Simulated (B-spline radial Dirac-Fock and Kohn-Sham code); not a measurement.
Model: Dirac-Fock ΔSCF + Breit + QED. Program: a radial atomic solver. The model has no electron correlation.

Q: An atom or ion in its tabulated ground configuration has these computed binding energies (the last is its least bound level). Which is it?

```
level  binding energy (eV)
   L1              15122.5
   L3              12556.3
   M3               3121.3
   N1               1072.7
   N4                643.5
   N7                359.5
 O2,3                305.7
```

A: Hg¹³⁺: Z = 80 with 67 electrons, [Kr] 4d10 4f14 5s2 5p5.

Q: An atom or ion in its tabulated ground configuration has these computed binding energies (the last is its least bound level). Which is it?

| level | binding energy (eV) |
| --- | --- |
| K | 5995.2 |
| L1 | 704.2 |
| L3 | 581.4 |
| M2 | 52.51 |
| M3 | 51.54 |
| N1 | 5.63 |
| M4,5 | 5.24 |

A: Cr: Z = 24 with 24 electrons, [Ar] 3d5 4s1. The hydrogen-like estimate √(E/Ry) = 21.0 for the K level lies 3.0 below Z; the outermost level, at 5.24 eV, points to the charge.

Q: Identify the element and charge state from the binding energies below (tabulated ground configuration; the least bound level is included).

```
level  binding energy (eV)
   1s             122200.4
   3s               6355.1
3p1/2               5972.3
4d5/2               1209.1
4f5/2                842.7
5p1/2                665.7
   5d                478.6
```

A: Pu¹⁹⁺: Z = 94 with 75 electrons, [Xe] 4f14 5d7. The hydrogen-like estimate √(E/Ry) = 94.8 for the K level lies 0.8 above Z (screening lowers it, relativity raises it); the outermost level, at 478.6 eV, points to the charge.

Q: An atom or ion in its tabulated ground configuration has these computed binding energies (the last is its least bound level). Which is it?

```
level  binding energy (eV)
   1s              16468.5
   2s               3687.8
   2p               3554.4
```

A: Kr³⁰⁺: Z = 36 with 6 electrons, [He] 2s2 2p2. The hydrogen-like estimate √(E/Ry) = 34.8 for the K level lies 1.2 below Z; the outermost level, at 3554.4 eV, points to the charge.
